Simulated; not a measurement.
## Two structures, one formula

Two relaxed structures of C2H3BN (charge -1), singlet (PBE0-D4/def2-TZVPD; forces vanish, vibrations not checked).

A:

```csv
atom,x (Å),y (Å),z (Å)
C1,-0.1045,0.6697,-0.1158
N2,0.4172,-0.4855,0.1655
B3,1.5986,-1.5041,0.3123
C4,0.1576,-1.7229,0.5815
H5,-0.8017,-2.1559,0.8487
H6,-1.1757,0.8375,-0.0172
H7,0.5493,1.4677,-0.4522
```

B:

```json
{"atom": "C1", "x (Å)": "-0.3320", "y (Å)": "0.6415", "z (Å)": "-0.2717"}
{"atom": "N2", "x (Å)": "0.3279", "y (Å)": "-0.5203", "z (Å)": "0.2558"}
{"atom": "B3", "x (Å)": "1.4017", "y (Å)": "-1.1510", "z (Å)": "0.9744"}
{"atom": "C4", "x (Å)": "0.0861", "y (Å)": "-1.8026", "z (Å)": "0.2525"}
{"atom": "H5", "x (Å)": "-1.2505", "y (Å)": "0.3417", "z (Å)": "-0.7907"}
{"atom": "H6", "x (Å)": "-0.5711", "y (Å)": "1.3303", "z (Å)": "0.5455"}
{"atom": "H7", "x (Å)": "0.3379", "y (Å)": "1.1604", "z (Å)": "-0.9657"}
```

Basis: def2-TZVPPD; cores frozen in the correlated methods. B3LYP uses VWN-RPA correlation.

(1) Which structure is lower at CCSD(T), and by how much? (An estimate is asked for; the value comes from the calculation.)

(2) Do the other methods give the same order? (A judgement: the text doesn't fix the answer.)

The T1 diagnostic stays at or below 0.017. The restricted Hartree–Fock reference is unstable towards an unrestricted one at one or more of these structures.

Results:

(1) By the calculation: A, by 0.301 eV (electronic energy, against the other). By their contacts, A is C₂H₃BN ([CH2][N]1[B][CH]1), total charge -1 and B is C₂H₃BN ([CH3][N]1[B][C]1), total charge -1.

(2) Computed: Not all: HF gives the other order.

```tsv
method	E(B) − E(A) (eV)
PBE-D4	0.682
r2SCAN-D4	0.599
PBE0-D4	0.530
B3LYP-D4	0.494
wB97M-V	0.284
HF	-0.175
MP2	0.508
CCSD	0.203
CCSD(T)	0.301
```

Labels in which every atom is bracketed show which atoms are joined, not bond orders.

For scale, one of the runs: CCSD(T)/def2-TZVPPD, 199 basis functions, launched by `dft run in.yaml --threads 2 --pin off --events-out ev --progress --plain --max-ram 4352MiB`. Hardware: 2 CPU threads of an Arm Neoverse V2, shared host. Wall time 49 s; peak host memory 2.5 GiB.
